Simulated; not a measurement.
Geometry optimisation, DFT PBE-D3(BJ), scalar-relativistic, plane waves, PAW.

The input (input.yaml):

```yaml
accuracy: low
crystal:
  lattice:
    - [6.029485, 0.0, 0.0]
    - [0.0, 6.029485, 0.0]
    - [0.0, 0.0, 6.029485]
  atoms:
    - { symbol: O, position: [0.661724, 0.9468959, 0.8059197] }
    - { symbol: H, position: [0.7644371, 0.9490636, 0.6824291] }
    - { symbol: H, position: [0.5756055, 0.8133309, 0.7824977] }
    - { symbol: O, position: [0.1214355, 0.1401963, 0.2502967] }
    - { symbol: H, position: [0.0668285, 0.0063141, 0.3202842] }
    - { symbol: H, position: [0.115908, 0.1069711, 0.0932294] }
    - { symbol: O, position: [0.7801123, 0.5301196, 0.4979326] }
    - { symbol: H, position: [0.7882829, 0.5627704, 0.6550051] }
    - { symbol: H, position: [0.9261884, 0.5678232, 0.4427528] }
    - { symbol: O, position: [0.5216276, 0.1147545, 0.1672323] }
    - { symbol: H, position: [0.4451989, 0.2551433, 0.1512873] }
    - { symbol: H, position: [0.4577748, 0.0224711, 0.0522923] }
    - { symbol: O, position: [0.2849948, 0.7521099, 0.5209379] }
    - { symbol: H, position: [0.2755606, 0.7124173, 0.3655671] }
    - { symbol: H, position: [0.2331033, 0.904069, 0.5254468] }
    - { symbol: O, position: [1.0068555, 0.6900192, 0.0850991] }
    - { symbol: H, position: [0.8547179, 0.6391436, 0.0767059] }
    - { symbol: H, position: [1.0757796, 0.5893711, 0.1896171] }
    - { symbol: O, position: [0.2102558, 0.3594552, 0.6644316] }
    - { symbol: H, position: [0.3089411, 0.2803431, 0.7634623] }
    - { symbol: H, position: [0.0639262, 0.3077893, 0.7059394] }
    - { symbol: O, position: [0.4506156, 0.5581768, 0.8333145] }
    - { symbol: H, position: [0.5316192, 0.6009504, 0.7013545] }
    - { symbol: H, position: [0.5230832, 0.4230893, 0.8813185] }
    - { symbol: F, position: [0.8138849, 0.1487675, 1.0547188] }
    - { symbol: H, position: [0.8914804, 0.0944098, 0.9321861] }
basis:
  ecutwfc: 420.0
kpoints:
  mp_grid: { grid: [1, 1, 1] }
hamiltonian:
  xc: pbe
  dispersion: d3bj
scf:
  occupations: { method: fermi_dirac, width: 0.02 }
  lower_state_search: "off"
relax:
  f_tol: 0.3
  max_steps: 15
  adjacent_minimum: "off"
```

Command:

```bash
$ dft run input.yaml --threads 1 --pin off --max-ram 3072MiB --backend cpu --events-out ev --progress --plain --runs-dir out
```

**Question.** Where does it end, and by what steps?

**Answer.** It did not converge within its limit. Limits of this set-up: coarse k mesh, low accuracy level. After 14 steps the energy has fallen by 8.895 eV; F25 moved furthest, 1.46 Å.

```json
{"step": "0", "energy less start (eV)": "0.0000", "largest force component (eV/Å)": "3.364", "accepted": "yes"}
{"step": "1", "energy less start (eV)": "-2.2799", "largest force component (eV/Å)": "1.852", "accepted": "yes"}
{"step": "2", "energy less start (eV)": "-3.4524", "largest force component (eV/Å)": "2.157", "accepted": "yes"}
{"step": "3", "energy less start (eV)": "-4.3981", "largest force component (eV/Å)": "2.281", "accepted": "yes"}
{"step": "4", "energy less start (eV)": "-5.3806", "largest force component (eV/Å)": "2.120", "accepted": "yes"}
{"step": "5", "energy less start (eV)": "-6.2191", "largest force component (eV/Å)": "1.413", "accepted": "yes"}
{"step": "6", "energy less start (eV)": "-6.7677", "largest force component (eV/Å)": "1.037", "accepted": "yes"}
{"step": "7", "energy less start (eV)": "-7.2864", "largest force component (eV/Å)": "1.498", "accepted": "yes"}
{"step": "8", "energy less start (eV)": "-7.6301", "largest force component (eV/Å)": "1.222", "accepted": "yes"}
{"step": "9", "energy less start (eV)": "-7.9314", "largest force component (eV/Å)": "1.096", "accepted": "yes"}
{"step": "10", "energy less start (eV)": "-8.2382", "largest force component (eV/Å)": "1.511", "accepted": "yes"}
{"step": "11", "energy less start (eV)": "-8.4426", "largest force component (eV/Å)": "1.279", "accepted": "yes"}
{"step": "12", "energy less start (eV)": "-8.6557", "largest force component (eV/Å)": "0.826", "accepted": "yes"}
{"step": "13", "energy less start (eV)": "-8.7821", "largest force component (eV/Å)": "0.958", "accepted": "yes"}
{"step": "14", "energy less start (eV)": "-8.8946", "largest force component (eV/Å)": "0.638", "accepted": "yes"}
```

```xyz
26
Lattice="6.0295 0.0000 0.0000 0.0000 6.0295 0.0000 0.0000 0.0000 6.0295" Properties=species:S:1:pos:R:3
O 4.178 5.721 4.336
H 4.727 5.144 3.738
H 3.813 5.066 4.994
O 0.093 1.059 1.727
H 0.101 0.083 1.640
H -0.432 1.336 0.945
O 5.245 3.748 2.844
H 5.079 2.926 3.353
H 6.212 3.940 2.982
O 2.586 0.236 0.757
H 1.926 0.782 1.251
H 2.071 -0.576 0.561
O 1.646 4.734 3.217
H 2.322 4.855 2.525
H 1.593 5.645 3.649
O 6.318 4.390 0.299
H 5.726 3.993 0.998
H 7.006 3.697 0.183
O 1.549 1.108 4.351
H 1.978 0.919 5.222
H 0.640 1.390 4.572
O 2.929 3.634 5.461
H 2.459 3.639 4.591
H 3.551 2.871 5.420
F 4.970 1.743 5.175
H 4.621 0.730 4.803
```

Time of the run: 27 s on 1 thread of Arm Neoverse V1 (shared host), peak memory 0.33 GiB.
